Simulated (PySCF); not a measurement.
Atom-mapped SMILES (the numbers label the heavy atoms): `[CH3:1][N:2]([SiH3:3])[SiH2:4]/[N:5]=[CH:6]\[C:7]([NH2:8])=[O:9]`. Hydrogens are named by the atom that carries them. Ha(N8) is cis to the C=O or C=S heteroatom; Hb(N8) is trans to the C=O or C=S heteroatom.

Non-relativistic Hamiltonian, single conformer, rapidly exchanging positions averaged, no solvent. σ from GIAO-PBE0/pcSseg-1; coordinates at the GFN2-xTB level; PySCF 2.14.

List the cross peaks expected in HSQC, COSY and HMBC spectra.

## Answers



HSQC (one-bond C–H):
| δH | δC |
| --- | --- |
| 8.32 (H(C6)) | 163.8 (C6) |
| 2.78 (H(C1)) | 32.2 (C1) |

COSY cross peaks (H two or three bonds apart, from the bond graph; peaks can be absent where the dihedral angle is near 90°):
| δH | δH |
| --- | --- |
| 5.34 (Hb(N8)) | 5.28 (Ha(N8)) |

HMBC (two and three bonds, from the bond graph):
| δH | δC |
| --- | --- |
| 8.32 (H(C6)) | 160.5 (C7) |
| 5.41 (H(Si4)) | 163.8 (C6), 32.2 (C1) |
| 5.34 (Hb(N8)) | 163.8 (C6), 160.5 (C7) |
| 5.28 (Ha(N8)) | 163.8 (C6), 160.5 (C7) |
| 4.88 (H(Si3)) | 32.2 (C1) |

δ = σ(ref) − σ, references computed at the same level: ¹H (31.72 ppm), ¹³C (186.93 ppm) vs TMS.

Short H···H contacts in this conformer between protons four or more bonds apart (candidates for NOE cross peaks, intensity ∝ r⁻⁶): H(C1)···H(Si4) 2.51 Å, H(C1)···H(Si3) 2.70 Å.

OH and NH positions are those of a molecule without intermolecular hydrogen bonds; in solution they move with solvent, concentration and temperature, and exchange usually removes their couplings. Rotation about the amide-type C–N bond is slow at room temperature, so the two groups on nitrogen are listed apart. Shifts are as computed. Against solution values, carbons near 30 ppm lie about +3 ppm off and those near 130 ppm about +5 ppm. Of 1309 compounds with measured shifts, 239 miss one by over three times the rms of a fit or turn the order of signals round; such compounds aren't used in these exercises. The C=O carbon of an acid or of an amide with N–H lies up to 10 ppm further downfield in solution, through hydrogen bonding that the calculation lacks.

Cost: the PBE0/pcSseg-1 NMR shielding run behind this (20 atoms in its input) needed 1.9 min on one thread of Arm Neoverse N1, with a peak memory of 1 GiB. The host was shared with other jobs.
